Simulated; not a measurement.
Two isomers of C2H6ClFSi: A = `C[SiH2]C(F)Cl`, B = `FC(Cl)C[SiH3]`.

Program: an electronic-structure code. Geometries: PBE0-D4/def2-TZVP. ΔE: electronic, gas phase. CCSD(T)/CBS is the MP2 limit (def2-TZVPP, def2-QZVPP) plus CCSD(T) − MP2 in def2-TZVPP, frozen cores. Functionals use def2-TZVPP. B3LYP here is the variant with VWN-RPA as its local correlation; programs differ in this. Each species was taken in one conformer, which may not be the lowest.

Problem. Which is lower in electronic energy at CCSD(T)/CBS, and by how much? (Estimate.)

Solution. The program gave: A, by 3.2 kcal/mol.

Problem. Give E(B) − E(A) in kcal/mol with B3LYP, PBE0-D4, HF/def2-TZVPP, ωB97M-V, r2SCAN-D4, CCSD(T)/def2-TZVPP, B3LYP-D4. (An estimate is asked.)

Solution. Computed: B3LYP 3.7, PBE0-D4 3.4, HF/def2-TZVPP 1.7, ωB97M-V 3.5, r2SCAN-D4 3.6, CCSD(T)/def2-TZVPP 2.5, B3LYP-D4 4.0. None reverses the order clearly.

Largest T1 diagnostic: 0.011.

In def2-TZVPP, CCSD(T) changes the Hartree–Fock value by +0.8 kcal/mol (the triples alone add +0.1 kcal/mol) and MP2 changes it by +0.9 kcal/mol.

Wall times of runs on species here (11 atoms): PBE0-D4/def2-TZVPP single point (2 runs), 2.6 to 3.5 s each; CCSD(T)/def2-TZVPP single point (2 runs), 2.3 to 3.2 min each. They ran on 4 threads of Arm Neoverse V1 or Arm Neoverse V2. The hosts were shared with other jobs. The program was a development build.
